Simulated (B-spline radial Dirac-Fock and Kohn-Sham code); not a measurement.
Bh⁵⁺: photoemission with 613 eV photons

System: the Bh⁵⁺ ion, [Rn] 5f14 6d2 (predicted ground configuration).

The computed values come from an atomic code on a B-spline grid: independent-particle photoionisation in a Dirac-Hartree-Slater potential with a Latter tail, all multipoles, thresholds from Dirac-Fock ΔSCF. The asymmetry parameter β is from the dipole term alone. Kinetic energies are from the vacuum level. Open shells are spread statistically over j, without multiplet splitting.

The last column is dσ/dΩ = σ/(4π) · [1 + β P₂(cos θ)] at θ = 0° from the polarisation vector of linearly polarised light.

```csv
subshell,electrons,binding (eV),kinetic (eV),σ (kb),β,dσ/dΩ (kb/sr)
5p1/2,2,596.5,16.54,51.5,1.54,10.4
5p3/2,4,444.7,168.3,146,-0.40,6.93
5d3/2,4,297.0,316.0,92.1,-0.76,1.79
5d5/2,6,274.6,338.4,173,-0.09,12.6
5f5/2,6,102.5,510.5,243,0.29,24.9
5f7/2,8,98.48,514.5,331,0.38,36.4
6s,2,165.9,447.1,11.3,0.16,1.04
6p1/2,2,129.9,483.1,8.15,0.07,0.694
6p3/2,4,99.56,513.4,31.3,0.23,3.06
6d3/2,0.8,60.67,552.3,3.10,-0.26,0.182
6d5/2,1.2,58.52,554.5,5.40,0.43,0.614
```

Branching ratios of the spin-orbit partners (statistical value in brackets): 5p 2.83 (2.00), 5d 1.88 (1.50), 5f 1.36 (1.33), 6p 3.85 (2.00), 6d 1.74 (1.50).
